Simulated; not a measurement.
The numbers below are computed, except where a source is named.
All-electron atom: the radium ion Ra20+ in [Xe] 4f14 (the NIST ground configuration).

Level of theory: scalar-relativistic Kohn-Sham, PBE, spin-polarised, spherical densities, finite nucleus; Fermi nuclear charge, rms radius 5.7211 fm (a radial shooting solver on a logarithmic mesh with Libxc functionals).

Energy parts (Ry):
part                        energy
total                  -49644.1783
kinetic                 57373.7382
electron-nucleus      -122603.5327
Hartree                 16424.3074
exchange-correlation     -838.6911

Orbitals (lengths in bohr, moments of r in powers of bohr; r(90%) holds 90 % of the orbital's charge):
orbital	occ.	eigenvalue (Ry)	r(90%)
1s	2	-7685.768	0.0269
2s	2	-1439.554	0.0954
2p	6	-1218.835	0.0922
3s	2	-381.2394	0.232
3p	6	-319.1740	0.241
3d	10	-261.5553	0.226
4s	2	-117.1952	0.490
4p	6	-96.78939	0.530
4d	10	-74.97853	0.563
4f	14	-51.41637	0.589
5s	2	-47.24140	0.973
5p	6	-40.47517	1.07

The highest occupied level is 5p at -550.69 eV. For comparison, the ionisation energy in NIST's Atomic Spectra Database is 570 eV (theoretical). In exact Kohn-Sham theory the highest level is minus the ionisation energy, but local and semilocal functionals leave it too shallow, through self-interaction and a potential that decays too fast; potentials with the right tail come closer. Summed over all electrons, <r^2> = 10.67 bohr^2, which gives a Langevin (diamagnetic) susceptibility term of -8.45 x 10^-6 cm^3/mol. The density falls to 0.001 e/bohr^3 at r = 1.71 bohr. The electron density at the nucleus is 4.848e+06 e/bohr^3 (large components only).

Beside tabulated values, note that scalar-relativistic runs lack spin-orbit coupling.

Cost: the calculation behind this took 0.26 s on one thread (processor not recorded).
